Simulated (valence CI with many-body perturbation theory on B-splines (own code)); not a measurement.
Results of a calculation; reference values are marked as such.
## Sensitivity of CI+MBPT for Rb XVII

Method: relativistic CI+MBPT: three valence electrons over a frozen Dirac-Fock core [Ar], a basis of 6 s, 6 p, 5 d, 5 f, 1 g functions for each j, with the one-electron correlation potential Σ1 (screened to all orders), the two-electron term Σ2, the three-electron term Σ3, Breit, model QED; selected single and double excitations, second order for the rest, scaled by the run's own slope (own B-spline code, finite nucleus).

No measured levels were compared; by estimate terms of the open shell hold to 2 to 4 % of their energy, and close levels can change places. Only levels of the ground parity were solved; by the run's estimate the other parity begins above the list, which can be wrong where configurations are misplaced.

The reference run has the lowest level 3d3 4F_3/2 and an ionisation energy of 601.537 eV. Its largest variational space holds 2202 state functions.

Names give the largest LS component (configuration and term), which can be under half, so a name can repeat, a term be missing and a line seem to break the LS rules; names also repeat where a configuration has a term twice. Letters in brackets count levels of one name in rising energy.

Changed runs:
A. core polarisation of operators on → off
B. highest l in the core sums 6 → 4
C. correlating orbitals by l 3 3 3 3 1 → 4 4 3 0 0; factor on the speed of light 1 → 100; QED terms on → off
D. box radius (bohr) 6.7416 → 1.04 (bad on purpose)

Excitation energies of the reference run in cm⁻¹, and shifts in cm⁻¹:

```
                 Level  Reference  A       B       C        D
            3d3 4F_5/2       7124  0    +6.5   -7123     +245
            3d3 4F_7/2      14936  0    +9.5  -14934     +522
            3d3 4F_9/2      22622  0     +10  -22619     +805
            3d3 4P_3/2      45694  0    -129   -4872    +1867
            3d3 4P_1/2      47578  0    -113   -6757    +1891
            3d3 2G_7/2      55170  0    -7.4   -9876    +2426
            3d3 4P_5/2      58401  0    -107  -17579    +2294
            3d3 2G_9/2      58427  0     +27  -13133    +2529
        3d3 2D_3/2 [a]      67972  0    -161                 
            3d3 2P_1/2      72442  0    -173  -13503         
           3d3 2H_11/2      79015  0     +83  -17229         
            3d3 2H_9/2      80362  0     +50  -18577         
Ionisation energy (eV)    601.537  0  +0.085  +1.600  -11.955
```

A blank means that the level has no clear partner in that run.

No effect on these energies: A.

Time and hardware: 5 timed runs behind this took 13 to 19 s of wall time each (median 16 s), on one thread of Arm Neoverse V1. The hosts were shared with other jobs.
